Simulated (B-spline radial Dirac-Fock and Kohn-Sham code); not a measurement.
# Magnetic form factor of the 4f shell of Fr³⁰⁺

System: the Fr³⁰⁺ ion, [Kr] 4d10 4f11.

These are calculated numbers from a radial atomic solver; the model is Dirac-Fock densities. ⟨j_K⟩ is the integral of the 4f radial density with the spherical Bessel function j_K(4πsr), s = sin θ/λ.

Hund's rules give S = 3/2, L = 6, J = 15/2 for 4f11, so g = 1.200, and the dipole approximation is F = ⟨j0⟩ + C₂⟨j2⟩ with C₂ = (2 − g)/g = 0.667.

| s (Å⁻¹) | ⟨j0⟩ | ⟨j2⟩ | ⟨j4⟩ | ⟨j6⟩ | F (dipole) |
| --- | --- | --- | --- | --- | --- |
| 0 | 1.0000 | 0.0000 | 0.0000 | 0.0000 | 1.0000 |
| 0.06 | 0.9960 | 0.0016 | 0.0000 | 0.0000 | 0.9970 |
| 0.07 | 0.9945 | 0.0022 | 0.0000 | 0.0000 | 0.9960 |
| 0.09 | 0.9909 | 0.0036 | 0.0000 | 0.0000 | 0.9933 |
| 0.11 | 0.9865 | 0.0054 | 0.0000 | 0.0000 | 0.9901 |
| 0.13 | 0.9812 | 0.0075 | 0.0000 | 0.0000 | 0.9862 |
| 0.15 | 0.9750 | 0.0099 | 0.0000 | 0.0000 | 0.9816 |
| 0.18 | 0.9642 | 0.0142 | 0.0001 | 0.0000 | 0.9737 |
| 0.22 | 0.9470 | 0.0210 | 0.0002 | 0.0000 | 0.9610 |
| 0.27 | 0.9212 | 0.0310 | 0.0004 | 0.0000 | 0.9419 |
| 0.32 | 0.8911 | 0.0425 | 0.0008 | 0.0000 | 0.9195 |
| 0.39 | 0.8426 | 0.0607 | 0.0017 | 0.0000 | 0.8831 |
| 0.47 | 0.7798 | 0.0835 | 0.0033 | 0.0001 | 0.8354 |
| 0.57 | 0.6933 | 0.1133 | 0.0066 | 0.0003 | 0.7688 |
| 0.68 | 0.5932 | 0.1452 | 0.0122 | 0.0007 | 0.6899 |
| 0.82 | 0.4663 | 0.1805 | 0.0221 | 0.0017 | 0.5866 |
| 0.99 | 0.3249 | 0.2108 | 0.0381 | 0.0043 | 0.4655 |
| 1.2 | 0.1829 | 0.2258 | 0.0607 | 0.0101 | 0.3334 |
| 1.44 | 0.0709 | 0.2159 | 0.0854 | 0.0200 | 0.2148 |

Radial moments of the shell: ⟨r²⟩ = 0.1527, ⟨r⁴⟩ = 0.03891, ⟨r⁶⟩ = 0.01501 in powers of bohr.
